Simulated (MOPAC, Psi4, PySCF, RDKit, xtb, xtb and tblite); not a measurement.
Conformational energy of C7H10SSi, SMILES SC[SiH2]c1ccccc1, singlet. Scanned: dihedral H10–S1–C2–Si3; all other coordinates were relaxed at GFN2-xTB. Points at φ and −φ are mirror images.

Geometry of the scan point at 90° (Å):
```
19

S     -4.3614    -0.5688     0.2519
C     -2.5467    -0.7660     0.4201
Si    -2.1716    -1.5334     2.1227
C     -0.3142    -1.7759     2.3295
C      0.1689    -2.2870     3.5308
C      1.5211    -2.4887     3.7328
C      2.4238    -2.1801     2.7281
C      1.9635    -1.6707     1.5263
C      0.6079    -1.4720     1.3321
H     -4.4308     0.6564     0.7643
H     -2.0933     0.2039     0.2401
H     -2.2637    -1.4298    -0.3942
H     -2.8796    -2.8139     2.2049
H     -2.6813    -0.6097     3.1462
H     -0.5324    -2.5287     4.3164
H      1.8744    -2.8869     4.6732
H      3.4815    -2.3365     2.8820
H      2.6625    -1.4282     0.7386
H      0.2610    -1.0743     0.3887
```

Methods: GFN2-xTB (xtb and tblite); MMFF94 // GFN2-xTB (RDKit); PBE0/def2-SVP // GFN2-xTB (Psi4); PBE0-D3(BJ)/def2-SVP // GFN2-xTB (Psi4); PBE/def2-SVP // GFN2-xTB (Psi4); PBE-D3(BJ)/def2-SVP // GFN2-xTB (Psi4); UFF // GFN2-xTB (RDKit); AM1, restricted, heats of formation // GFN2-xTB (MOPAC); PM7, restricted, heats of formation // GFN2-xTB (MOPAC); GFN1-xTB // GFN2-xTB (xtb); RKS-B3LYP/6-31G* = restricted B3LYP/6-31G*, spherical d, density fitting // GFN2-xTB (PySCF).

Least-squares fit of E(φ) = a0 + Σ (a_n cos nφ + b_n sin nφ), n = 1 to 4, to the 24 scan points, in kcal/mol above the lowest point of each profile (levels whose profile four harmonics don't fit are not listed):

```csv
method,a0,a1,b1,a2,b2,a3,b3,a4,b4,rms of fit
GFN2-xTB,0.87,-0.59,0.00,0.03,0.00,0.56,0.00,0.00,0.00,0.01
MMFF94,0.80,0.22,0.00,0.26,0.00,0.77,0.00,0.02,0.00,0.00
PBE0/def2-SVP,0.96,-0.54,0.00,0.12,0.00,0.63,0.00,0.03,0.00,0.02
PBE0-D3(BJ)/def2-SVP,0.99,-0.59,0.00,0.12,0.00,0.64,0.00,0.03,0.00,0.02
PBE/def2-SVP,1.00,-0.60,0.00,0.14,0.00,0.62,0.00,0.04,0.00,0.02
PBE-D3(BJ)/def2-SVP,1.03,-0.67,0.00,0.13,0.00,0.63,0.00,0.04,0.00,0.02
UFF,1.29,0.55,0.00,0.10,0.00,0.87,0.00,0.02,0.00,0.01
AM1,0.96,0.87,0.00,0.15,0.00,0.20,0.00,-0.05,0.00,0.02
PM7,1.38,1.57,0.00,0.42,0.00,0.19,0.00,-0.04,0.00,0.00
GFN1-xTB,0.87,-0.67,0.00,0.57,0.00,0.21,0.00,-0.05,0.00,0.02
RKS-B3LYP/6-31G*,0.76,-0.42,0.00,-0.07,0.00,0.57,0.00,0.05,0.00,0.02
```

MMFF94 has few fitted parameters for silicon.
